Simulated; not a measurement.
Harmonic frequencies (cm⁻¹) at PBE0-D4/def2-TZVP from the program: 122, 158, 187, 333, 396, 429, 556, 701, 722, 778, 851, 920, 1134, 1216, 1510, 1767, 2248, 2258, 2442, 2986, 3081.

Each molecule was computed in one conformer, which needn't be the lowest.

Task: Which molecule is it?
A. `F/C=C/[SiH3]`
B. `O/C=N/CF`
C. `[SeH]C1N[SiH2]1`
D. `C=N[SiH2][SeH]`

Result: D.

Wall times of runs on species here: PBE0-D4/def2-TZVP vibrational analysis (4 runs), 1.8 to 2.2 min each. They ran on 2 to 4 threads of Arm Neoverse V1 or Arm Neoverse V2. Shared hosts; development build.
